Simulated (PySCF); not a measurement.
Which level of theory gave which numbers?

cis-1,3-dimethylcyclohexane, C₈H₁₆.
InChI=1S/C8H16/c1-7-4-3-5-8(2)6-7/h7-8H,3-6H2,1-2H3/t7-,8+

The closed-shell ground state was solved 5 times with PySCF (density fitting, gas phase), always in the pcSseg-1 basis (216 functions), with these functionals: B3LYP, BLYP, LC-wPBE, OPBE and PBE0. Geometry: PBE0-D3(BJ)/def2-SVP, one conformer, isolated molecule.

```csv
row,total energy (Eh),HOMO (eV),LUMO (eV),dipole (D)
P,-314.3317,-6.90,0.92,0.13
Q,-314.0788,-8.26,1.47,0.15
R,-314.2832,-10.96,3.65,0.13
S,-314.2602,-6.86,0.65,0.16
T,-314.4759,-8.07,1.16,0.16
```

Q: Which functional belongs to which row?

A: P = OPBE, Q = PBE0, R = LC-wPBE, S = BLYP, T = B3LYP. By rising HOMO–LUMO gap: BLYP (GGA) 7.51 eV; OPBE (GGA) 7.82 eV; B3LYP (global hybrid, 20 % exact exchange) 9.23 eV; PBE0 (global hybrid, 25 % exact exchange) 9.73 eV; LC-wPBE (range-separated hybrid) 14.61 eV. Total energies of different functionals aren't bounds to one another; each is stationary for its own functional.

Wall-clock times with 24 atoms in the input: PBE0/pcSseg-1 NMR shielding, 39 s; B3LYP/pcSseg-1 NMR shielding, 43 s; BLYP/pcSseg-1 NMR shielding, 55 s; OPBE/pcSseg-1 NMR shielding, 58 s; LC-wPBE/pcSseg-1 NMR shielding, 65 s. They ran on one thread (processor not recorded). Each time covers all that its run computed.
